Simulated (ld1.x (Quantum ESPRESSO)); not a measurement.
**rhenium: TM semilocal pseudisation with PBE, scalar-relativistic reference atom.**

| Property | Result |
| --- | --- |
| Element | Re (Z = 75) |
| Generator | ld1.x (Quantum ESPRESSO) 7.5 |
| Type | norm-conserving Troullier–Martins (semilocal form) |
| Functional | PBE |
| Relativity | scalar-relativistic |
| Frozen core | [Kr] 4d10 |
| Valence charge | 29 |
| Reference configuration | 4f14 5s2 5p6 5d5 6s2 6p0 |
| Partial waves | 5s (bound): rc 1.65 bohr; 5p (bound): rc 1.80 bohr; 5d (bound): rc 1.95 bohr; 4f (bound): rc 1.00 bohr |
| Local potential | the f channel |
| Core correction | none |

Occupied shells without a wave of their own: 6s. They enter only through the test configuration that unscreens the potential.

All-electron outer shells of the reference configuration (PBE, scalar-relativistic, ld1.x):

| shell | level (eV) | outermost node (bohr) | outermost maximum (bohr) |
| --- | --- | --- | --- |
| 4p | -447.28 | 0.23 | 0.43 |
| 4d | -255.33 | 0.21 | 0.44 |
| 5s | -85.25 | 0.52 | 0.93 |
| 5p | -47.01 | 0.56 | 1.06 |
| 4f | -42.31 | – | 0.41 |
| 6s | -5.94 | 1.24 | 2.57 |
| 5d | -5.37 | 0.62 | 1.41 |
| 6p | -1.32 | 1.48 | 3.65 |

Results:

```
Largest excitation error : -8729 meV (all-electron minus pseudo) for 4f14 5s2 5p6 5d4 6s0 6p0, out of 7 test configurations
```

A Bessel basis up to 400 Ry misses an occupied level by 0.05 Ry, so cutoffs and ghosts were not judged. The potential misses its own reference levels by up to 2.2 eV, so it is not fit for use.

Generation and tests took about 4.6 s on one core of a shared server CPU.
